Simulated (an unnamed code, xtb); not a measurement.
One start relaxed at several levels (xtb for GFN2-xTB, else the unnamed code in def2-TZVP; the unnamed code runs restricted): Cl3H5Si3 (intended: SMILES Cl[SiH2][SiH2][SiH](Cl)Cl), all coordinates scaled by 0.85.

```xyz
11

Cl    -0.3781    -2.4153     0.4883
Si    -0.0799    -0.8816     1.3398
Si     0.7451     0.3439     0.1500
Si    -0.3911     0.6055    -1.3460
Cl     0.3539     1.7786    -2.4571
Cl    -1.9631     1.2260    -0.7891
H      0.6702    -1.0830     2.3190
H     -1.1669    -0.4056     1.7319
H      1.8406    -0.1183    -0.2345
H      0.9267     1.4347     0.7320
H     -0.5574    -0.4847    -1.9341
```
Charge 0, spin multiplicity 1.

Bonds are judged by distance (1.2 times the sum of covalent radii, 1.32 for bridging hydrogen, 1.5 where pieces are held stiffly; atoms across a flat four-ring of two O, N, S or halogen bridges, and doubly bridged s-block atoms, are not joined).

```
level                                                    first stationary point  lowering from it (kcal/mol)  final structure  point group  Cl–Si bonds (Å)  Si–Si bonds (Å)  Si–H bonds (Å)  lowest mode (cm⁻¹)  rough cost (core-s, shared machine)
--------  ---------------------------------------------------------------------  ---------------------------  ---------------  -----------  ---------------  ---------------  --------------  ------------------  -----------------------------------
GFN2-xTB  very flat minimum (lowest mode 12 cm⁻¹; its symmetry is not resolved)                          0.0       same bonds           C1   2.028 to 2.035   2.325 to 2.331  1.461 to 1.472                  12                                    -
PBE       very flat minimum (lowest mode 17 cm⁻¹; its symmetry is not resolved)                          0.0       same bonds           C1   2.069 to 2.079   2.349 to 2.352  1.490 to 1.498                  17                                  600
PBE0      very flat minimum (lowest mode 17 cm⁻¹; its symmetry is not resolved)                          0.0       same bonds           C1              [?]              [?]             [?]                  17                                 2000
```

Q: Estimate the withheld PBE0 entries.

A: 
- PBE0, Cl–Si bonds (Å): 2.053 to 2.064
- PBE0, Si–Si bonds (Å): 2.338 to 2.342
- PBE0, Si–H bonds (Å): 1.479 to 1.489
